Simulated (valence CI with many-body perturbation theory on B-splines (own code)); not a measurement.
# Missing levels of Bh57+

Method: configuration interaction combined with many-body perturbation theory (CI+MBPT): four valence electrons over a frozen Dirac-Fock core [Kr] 4d10, radial functions for each j: 7 s, 7 p, 7 d, 7 f, 4 g, 2 h, with the one-electron correlation potential Σ1, the two-electron term Σ2, the three-electron term Σ3, Breit, model QED; selected CI, second order for the rest, scaled by the run's own slope (own B-spline code, finite nucleus).

The last digits are not significant, and no measured levels were compared; by estimate large intervals hold to a few tenths of a per cent, small ones and those within an open d or f shell to about a per cent. The list stops below the first excitations out of the core. The start configuration was taken from a lighter ion of the sequence.

| Level | E (cm⁻¹) |
| --- | --- |
| (4f5/2^4) J=4 | 0 |
| (4f5/2^4) J=2 | 55340 |
| (4f5/2^4) J=0 | 178220 |
| (4f5/2^3 4f7/2) J=5 [a] | 238390 |
| (4f5/2^3 4f7/2) J=4 [a] | ? |
| (4f5/2^3 4f7/2) J=1 [a] | 284000 |
| (4f5/2^3 4f7/2) J=6 [a] | ? |
| (4f5/2^3 4f7/2) J=7 | 296470 |
| (4f5/2^3 4f7/2) J=3 [a] | 299160 |
| (4f5/2^3 4f7/2) J=8 | ? |
| (4f5/2^3 4f7/2) J=2 [a] | 303150 |
| (4f5/2^3 4f7/2) J=3 [b] | 310820 |
| (4f5/2^3 4f7/2) J=2 [b] | 325020 |
| (4f5/2^3 4f7/2) J=5 [b] | 346080 |
| (4f5/2^3 4f7/2) J=4 [b] | 379680 |
| (4f5/2^3 4f7/2) J=1 [b] | ? |
| (4f5/2^3 4f7/2) J=4 [c] | 433090 |
| (4f5/2^3 4f7/2) J=6 [b] | 434580 |
| (4f5/2^3 4f7/2) J=5 [c] | ? |
| (4f5/2^3 4f7/2) J=3 [c] | ? |

Levels are named by their leading jj configuration (3d3/2^4 stands for four electrons in 3d with j = 3/2), which in mixed levels can hold well under half, so a name can repeat and another be missing. Letters in brackets count levels of one name in rising energy.

(1) The levels stand in rising order. What does the calculation give for the missing energies?

Results:

(1) (4f5/2^3 4f7/2) J=4 [a] 269640; (4f5/2^3 4f7/2) J=6 [a] 289390; (4f5/2^3 4f7/2) J=8 301190; (4f5/2^3 4f7/2) J=1 [b] 406080; (4f5/2^3 4f7/2) J=5 [c] 464870; (4f5/2^3 4f7/2) J=3 [c] 465950.

Cost: the calculation behind this took 2.2 min of wall time on one thread of Intel Xeon at 2.3 GHz. The host was shared with other jobs, which can slow a run.
